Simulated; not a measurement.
Mc, configuration [Rn] 5f14 6d10 7p3 7d2 (a chosen configuration; the ground configuration is not known). Method: scalar-relativistic Kohn-Sham, BP86, spin-unpolarised, spherical densities, point nucleus; computed with a radial shooting solver on a logarithmic mesh with Libxc functionals.

Normalised radial functions P(r) = r R(r), r in bohr:

r	5d	6p	7p
0.0005166	0.0000	0.0027	0.0009
0.000862	0.0001	0.0059	0.0020
0.001438	0.0003	0.0126	0.0044
0.0024	0.0009	0.0266	0.0092
0.004005	0.0035	0.0548	0.0190
0.006683	0.0125	0.1064	0.0369
0.01106	0.0420	0.1833	0.0636
0.01846	0.1313	0.2531	0.0878
0.0308	0.3431	0.1918	0.0664
0.05139	0.6376	-0.1230	-0.0429
0.08576	0.5267	-0.3352	-0.1159
0.1431	-0.5008	0.2167	0.0764
0.2388	-0.7457	0.2872	0.0953
0.3953	1.0741	-0.6563	-0.2250
0.6595	1.3422	0.4027	0.1746
1.101	0.2777	1.1351	0.2038
1.836	0.0092	0.3405	-0.5432
3.064	0.0000	0.0186	-0.6112
5.113	0.0000	0.0001	-0.1850
8.532	0.0000	0.0000	-0.0137
14.12	0.0000	0.0000	-0.0001

5d: eigenvalue -340.55 eV, 2 radial nodes at r = 0.116, 0.302 bohr, <r> = 0.562 bohr, 90 % of the charge inside 0.808 bohr. 6p: eigenvalue -96.680 eV, 4 radial nodes at r = 0.0436, 0.123, 0.275, 0.585 bohr, <r> = 1.07 bohr, 90 % of the charge inside 1.52 bohr. 7p: eigenvalue -10.300 eV, 5 radial nodes at r = 0.0436, 0.123, 0.273, 0.568, 1.27 bohr, <r> = 2.81 bohr, 90 % of the charge inside 4.08 bohr.

Timing: the run behind this needed 0.29 s of wall time on one thread (processor not recorded).
